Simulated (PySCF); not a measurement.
H5GeSi, charge +1, singlet, at a GFN2-xTB geometry (a state made from the parent by changing its charge); HF/6-311G** (PySCF).

Input for PySCF:
```python
from pyscf import gto, scf

mol = gto.Mole()
mol.atom = '''
    Si    1.620635   -0.159018    0.004279
    Ge   -0.751072    0.073307   -0.002289
    H     2.585569    0.944873   -0.030139
    H     2.367875   -1.420797    0.050081
    H    -1.255511   -0.390406    1.323593
    H    -1.060699    1.518345   -0.222527
    H    -1.291831   -0.771600   -1.107655
'''
mol.basis = '6-311g**'
mol.charge = 1
mol.spin = 0
mol.verbose = 4
mol.build()

mf = scf.RHF(mol)
mf.kernel()
```

What the program printed (banner, timings and long lists left out):

```
PySCF version 2.14.0

[INPUT] verbose = 4
[INPUT] num. atoms = 7
[INPUT] num. electrons = 50
[INPUT] charge = 1
[INPUT] spin (= nelec alpha-beta = 2S) = 0
[INPUT] symmetry False subgroup None
[INPUT] Mole.unit = angstrom
[INPUT] Symbol           X                Y                Z      unit          X                Y                Z       unit  Magmom
[INPUT]  1 Si     1.620635000000  -0.159018000000   0.004279000000 AA    3.062556297884  -0.300500468876   0.008086138087 Bohr   0.0
[INPUT]  2 Ge    -0.751072000000   0.073307000000  -0.002289000000 AA   -1.419320379829   0.138530153013  -0.004325583099 Bohr   0.0
[INPUT]  3 H      2.585569000000   0.944873000000  -0.030139000000 AA    4.886017286166   1.785551192496  -0.056954455668 Bohr   0.0
[INPUT]  4 H      2.367875000000  -1.420797000000   0.050081000000 AA    4.474635247204  -2.684917208604   0.094639374044 Bohr   0.0
[INPUT]  5 H     -1.255511000000  -0.390406000000   1.323593000000 AA   -2.372571936379  -0.737760417387   2.501228270391 Bohr   0.0
[INPUT]  6 H     -1.060699000000   1.518345000000  -0.222527000000 AA   -2.004430610600   2.869256212603  -0.420515085321 Bohr   0.0
[INPUT]  7 H     -1.291831000000  -0.771600000000  -1.107655000000 AA   -2.441206789223  -1.458112677714  -2.093164590505 Bohr   0.0

nuclear repulsion = 162.056299459747
number of shells = 50
number of NR pGTOs = 169
number of NR cGTOs = 100
basis = 6-311g**
ecp = {}

******** <class 'pyscf.scf.hf.RHF'> ********
method = RHF
initial guess = minao
damping factor = 0
level_shift factor = 0
DIIS = <class 'pyscf.scf.diis.CDIIS'>
diis_start_cycle = 1
diis_space = 8
diis_damp = 0
SCF conv_tol = 1e-09
SCF conv_tol_grad = None
SCF max_cycles = 50
direct_scf = True
direct_scf_tol = 1e-13
Set gradient conv threshold to 3.16228e-05
Initial guess from minao.
init E= -2364.88457506931
  HOMO = -0.312866621524994  LUMO = -0.0861671204807306  gap/eV = 6.16881
cycle= 1 E= -2366.78062970556  delta_E= -1.9  |g|= 0.937  |ddm|= 1.85
  HOMO = -0.690956583119028  LUMO = -0.287490960386504  gap/eV = 10.97886
cycle= 2 E= -2366.84961153586  delta_E= -0.069  |g|= 0.421  |ddm|= 0.545
  HOMO = -0.653084334805215  LUMO = -0.2386690654756  gap/eV = 11.27681
cycle= 3 E= -2366.86105294998  delta_E= -0.0114  |g|= 0.112  |ddm|= 0.188
  HOMO = -0.644032679979075  LUMO = -0.223699241943381  gap/eV = 11.43786
cycle= 4 E= -2366.86232381453  delta_E= -0.00127  |g|= 0.0146  |ddm|= 0.0543
  HOMO = -0.646568889138206  LUMO = -0.224653993517646  gap/eV = 11.48089
cycle= 5 E= -2366.86243382244  delta_E= -0.00011  |g|= 0.00375  |ddm|= 0.0205
  HOMO = -0.646467800525227  LUMO = -0.224102151939733  gap/eV = 11.49315
cycle= 6 E= -2366.86244291862  delta_E= -9.1e-06  |g|= 0.000728  |ddm|= 0.00608
  HOMO = -0.646489078465482  LUMO = -0.224066740414921  gap/eV = 11.49470
cycle= 7 E= -2366.86244348667  delta_E= -5.68e-07  |g|= 0.000182  |ddm|= 0.0017
  HOMO = -0.646537609155655  LUMO = -0.224088725032505  gap/eV = 11.49542
cycle= 8 E= -2366.86244352557  delta_E= -3.89e-08  |g|= 3.04e-05  |ddm|= 0.000552
  HOMO = -0.646526966388258  LUMO = -0.224077016579423  gap/eV = 11.49545
cycle= 9 E= -2366.86244352653  delta_E= -9.61e-10  |g|= 5.39e-06  |ddm|= 9.1e-05
  HOMO = -0.646526858786757  LUMO = -0.224077001426858  gap/eV = 11.49545
Extra cycle  E= -2366.86244352655  delta_E= -1.96e-11  |g|= 2.27e-06  |ddm|= 1.17e-05
converged SCF energy = -2366.86244352655
```
